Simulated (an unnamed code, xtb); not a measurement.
Molecule: sum formula CuO2H2 (charge 0, doublet). The spin state was set by rule; other spins were not relaxed. SMILES: [OH][Cu][OH]

Atoms: Cu1, O2, H3, O4, H5. Bonds: Cu1-O2, Cu1-O4, O2-H3, O4-H5. All values are for the planar cis conformer (C2v, both H atoms on the same side of the O-Cu-O axis), not the trans one.

Optimised bond lengths (Å) and angles (degrees) at several levels: GFN-FF with xtb; GFN1-xTB with xtb; SVWN5/def2-TZVP with the unnamed code; PBE/def2-TZVP with the unnamed code; B3LYP-D3(BJ)/def2-TZVP with the unnamed code.

| coordinate | GFN-FF | GFN1-xTB | SVWN5/def2-TZVP | PBE/def2-TZVP | B3LYP-D3(BJ)/def2-TZVP |
|---|---|---|---|---|---|
| Cu1-O2 | 1.836 | 1.746 | 1.722 | 1.764 | … |
| O2-H3 | 0.972 | 0.952 | 0.976 | 0.975 | … |
| O2-Cu1-O4 | 174.3 | 165.5 | 174.0 | 174.1 | … |
| Cu1-O2-H3 | 140.1 | 143.1 | 114.5 | 113.3 | … |

Q: Fill in the missing entries.

A: 
- Cu1-O2, B3LYP-D3(BJ)/def2-TZVP: 1.754
- O2-H3, B3LYP-D3(BJ)/def2-TZVP: 0.964
- O2-Cu1-O4, B3LYP-D3(BJ)/def2-TZVP: 174.3
- Cu1-O2-H3, B3LYP-D3(BJ)/def2-TZVP: 116.7
